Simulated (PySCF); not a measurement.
# TlAt from Hartree–Fock to correlated methods

State: ¹Σ⁺ (singlet), closed shell. Set-up: basis Tl cc-pVDZ-PP with ECP60, At cc-pVDZ-PP with ECP60; scalar-relativistic core potentials; PySCF 2.14. De refers to Tl + At in their high-spin ground configurations, without counterpoise correction. A positive dipole means Tl(−)At(+).

```tsv
Level	Re (Å)	ωe (cm⁻¹)	De (eV)	μ (D)
RHF	2.997	118	2.28	-5.42
RHF-MP2	2.950	128	3.14	n/a
RHF-SCS-MP2	2.966	125	3.02	n/a
RHF-CCSD	2.967	125	2.96	n/a
RHF-CCSD(T)	2.964	126	3.04	n/a
PBE	2.962	123	3.47	-4.02
revPBE	2.985	119	3.29	-4.23
BLYP	3.002	118	3.30	-4.07
r²SCAN	2.946	126	3.38	-4.28
PBE0	2.942	126	3.35	-4.38
M06-2X	2.961	124	2.99	-5.34
LC-ωPBE	2.913	130	3.05	-4.68
```

**Question.** Which functional lies closest to RHF-CCSD(T) in De, which farthest, and by how much do they differ from it?

**Answer.** Closest is LC-ωPBE (-5.1 pm in Re, +3.2 % in ωe, +0.01 eV in De against RHF-CCSD(T) in the same basis), farthest PBE (-0.2 pm in Re, -2.4 % in ωe, +0.43 eV in De). CCSD(T) converges more slowly with the basis than the functionals do and binds too weakly in this one, so the order can change at the basis-set limit.

**Question.** What does a quarter of exact exchange do here, going from PBE to PBE0?

**Answer.** PBE0 less PBE: -2.0 pm in Re, +2.4 % in ωe, -0.12 eV in De. Exact exchange removes part of the self-interaction that spreads semilocal densities, and in most molecules shortens and stiffens the bond and lowers De.

**Question.** What does the step from GGA to meta-GGA do here, going from PBE to r²SCAN?

**Answer.** r²SCAN less PBE: -1.6 pm in Re, +2.4 % in ωe, -0.09 eV in De. 

Correlated steps freeze 8 core orbitals. Correlated levels converge slowly with the basis: in double zeta they bind strong bonds too weakly, by up to about 1 eV, and carry superposition errors of some tenths. These are scalar-relativistic numbers at best; spin–orbit coupling would shift them, the dissociation energy most. Where the molecule has an RHF reference, its open-shell atoms are computed with UHF.
